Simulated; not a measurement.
Species: Pb, charge 0, triplet.

Quantity: first ionisation energy (Pb+ (doublet) against Pb (triplet)), in eV. UHF or UKS for unpaired electrons; spin-orbit terms are left out. Correlated methods leave the cores frozen (noble-gas shells, and filled d and f shells in the p block). Past Kr the def2 sets carry scalar-relativistic core potentials. CBS(X,Y): correlation extrapolated as X^-3, Hartree-Fock from the larger set. A bracket is a step between two methods taken in the basis named. Full CI freezes restricted core orbitals, also for open shells; the composite that ends in it estimates full CI at the basis-set limit. For partners of very few electrons the exact lower level stands in for a higher one. Spin-orbit terms, left out, reach several kcal/mol for Br and I, and more for heavier atoms.

CCSD(T)/CBS(def2-TZVPPD,def2-QZVPPD) + [CCSDT(Q) - CCSD(T)]/def2-QZVPPD + [FCI - CCSDT(Q)]/def2-TZVPPD gives 6.92 eV. The 5d shell is frozen in it, and the correlation of that shell with the valence electrons, left out here, can matter as much as the differences between the levels below, so nearness to this value is not accuracy against measurement.

Problem. How far off this value is PBE/def2-TZVPD, in which direction, and which of these levels come nearer: B3LYP/def2-TZVPD, wB97M-V/def2-TZVPD, B2PLYP/def2-TZVPD, CCSD(T)/CBS(def2-TZVPPD,def2-QZVPPD)?

Solution. PBE gives 6.98 eV, 0.06 eV above it. Differences of the others: B3LYP/def2-TZVPD 0.09; wB97M-V/def2-TZVPD 0.01; B2PLYP/def2-TZVPD -0.04; CCSD(T)/CBS(def2-TZVPPD,def2-QZVPPD) 0.00 eV. Nearer than PBE: wB97M-V/def2-TZVPD, B2PLYP/def2-TZVPD, CCSD(T)/CBS(def2-TZVPPD,def2-QZVPPD).
